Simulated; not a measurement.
Results at the PBE0-D4/def2-TZVP geometry: LUMO energy (ωB97M-V/def2-TZVPP) 1.86 eV; HOMO–LUMO gap (PBE0/def2-TZVPP) 7.75 eV; size of the dipole moment (PBE/def2-TZVPP) 2.00 D.

Each molecule was computed in one conformer, which needn't be the lowest.

Question: Which molecule gave them?
A. `O=CC(O)[SiH2]O`
B. `CC(O)Br`
C. `[F][AlH][NH][SiH3]`
D. `SS[SiH]1CO1`

Answer: B. The others give `[F][AlH][NH][SiH3]`: 1.07, 7.47, 0.98; `O=CC(O)[SiH2]O`: 0.95, 6.58, 1.09; `SS[SiH]1CO1`: 0.58, 5.87, 0.58.

Wall-clock times of runs on species here: PBE0-D4/def2-TZVP vibrational analysis (3 runs), 51 s to 2.8 min each. They ran on 2 to 4 threads of Arm Neoverse V1 or Intel Xeon 6985P-C (where recorded). Some shared hosts; development build.
